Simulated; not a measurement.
Pu26+, configuration [Xe] 4f14 (the NIST ground configuration).

All-electron calculation, non-relativistic Kohn-Sham, LDA (Slater exchange, Perdew-Wang correlation), spin-unpolarised, spherical densities, point nucleus; relativity is left out, which matters for an element this heavy. Program: a radial shooting solver on a logarithmic mesh with Libxc functionals.

Energy parts (hartree):
part                       energy
total                 -26738.4373
kinetic                26732.2971
electron-nucleus      -61740.2598
Hartree                 8683.0363
exchange-correlation    -413.5109

Orbitals (lengths in bohr, moments of r in powers of bohr; r(90%) holds 90 % of the orbital's charge):
| orbital | occ. | eigenvalue (hartree) | <r^4> | r(90%) |
|---|---|---|---|---|
| 1s | 2 | -3882.952 | 3.010e-07 | 0.0286 |
| 2s | 2 | -696.8190 | 0.00004688 | 0.103 |
| 2p | 6 | -675.6521 | 0.00002900 | 0.0914 |
| 3s | 2 | -194.7252 | 0.001493 | 0.243 |
| 3p | 6 | -184.3058 | 0.001290 | 0.235 |
| 3d | 10 | -164.8177 | 0.0008179 | 0.211 |
| 4s | 2 | -66.86178 | 0.02768 | 0.502 |
| 4p | 6 | -62.00374 | 0.02813 | 0.505 |
| 4d | 10 | -52.93359 | 0.02836 | 0.508 |
| 4f | 14 | -40.35108 | 0.02638 | 0.502 |
| 5s | 2 | -30.84483 | 0.3471 | 0.939 |
| 5p | 6 | -28.76456 | 0.3839 | 0.965 |
| 5d | 0 | -25.00325 | 0.4718 | 1.02 |
| 6s | 0 | -17.84389 | 2.565 | 1.54 |

The highest occupied level is 5p at -782.72 eV. For comparison, the ionisation energy in NIST's Atomic Spectra Database is 820 eV (theoretical). In exact Kohn-Sham theory the highest level is minus the ionisation energy; the functional's error, spin-orbit coupling or QED terms that a run lacks, the filling of open shells and the uncertainty of a tabulated value can all part the two. The density falls to 0.001 e/bohr^3 at r = 1.56 bohr. Summed over all electrons, <r^2> = 8.927 bohr^2, which gives a Langevin (diamagnetic) susceptibility term of -7.07 x 10^-6 cm^3/mol. The electron density at the nucleus is 5.993e+05 e/bohr^3.

The calculation behind this took 0.11 s (wall time) on one thread (processor not recorded).
